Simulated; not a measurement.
Input (LC-wPBE/def2-TZVPD):

Input:
```yaml
crystal:
  periodic: [false, false, false]
  atoms:
    - {symbol: F, position_ang: [0.53220193, 0.61564674, -0.07009052]}
    - {symbol: H, position_ang: [0.09619833, 0.17871984, -0.90952633]}
    - {symbol: H, position_ang: [0.26272477, 0.23647941, 0.86225648]}
    - {symbol: F, position_ang: [-0.09754500, -0.26290312, 2.00853203]}
    - {symbol: H, position_ang: [0.23644486, 0.05854649, 2.82773869]}
    - {symbol: F, position_ang: [-0.46809945, -0.39142964, -1.93403716]}
    - {symbol: H, position_ang: [-0.29438533, -0.12557155, -2.82010798]}
basis:
  gaussian:
    orbitals: def2-TZVPD
hamiltonian:
  xc: {name: LC-wPBE}
total_charge: 1
output: {forces: true}
```

End of the output:

```
integrals: 0.06 GiB planned
795 factors; their error is unknown
integrals: 0.09 GiB planned
345 factors; integrals over basis functions are off by at most 2.2e-5 eV
mean field: 0.53 GiB planned
mean field evaluation 1: about -8198.6719 eV, gradient 8.4e1 eV
mean field evaluation 2: about -8199.1102 eV, gradient 8.4e1 eV
mean field evaluation 4: about -8207.1779 eV, gradient 2.0e0 eV
mean field evaluation 8: about -8207.1833 eV, gradient 3.2e-2 eV
mean field evaluation 16: about -8207.1737 eV, gradient 3.3e-5 eV
mean field -8207.17365113 eV, -301.6080686569 hartree, gradient 2.4e-5 eV, S^2 0.000000; 0 other end points of the search recorded, 0 dependent functions left out
the calculation of the forces begins
reference -8207.17365114 eV, -301.6080686573 hartree; 15, 15 occupied and 141, 141 virtual orbitals, 795 factors
Total energy: -8207.17365114 eV, -301.6080686573 hartree
Atom 0 at     0.532202     0.615647    -0.070091 Å, force     0.014155     0.016374    -0.001864 eV/Å
Atom 1 at     0.096198     0.178720    -0.909526 Å, force    -0.015261    -0.016031    -0.019574 eV/Å
Atom 2 at     0.262725     0.236479     0.862256 Å, force    -0.011253    -0.014641     0.023066 eV/Å
Atom 3 at    -0.097545    -0.262903     2.008532 Å, force    -0.002196    -0.002587     0.000909 eV/Å
Atom 4 at     0.236445     0.058546     2.827739 Å, force     0.003819     0.008155    -0.050204 eV/Å
Atom 5 at    -0.468099    -0.391430    -1.934037 Å, force    -0.002311    -0.002627    -0.000316 eV/Å
Atom 6 at    -0.294385    -0.125572    -2.820108 Å, force     0.013047     0.011356     0.047982 eV/Å
Dipole moment:     0.152140     0.175994    -0.020037 e Å
```

It need not be the lowest isomer of its formula.
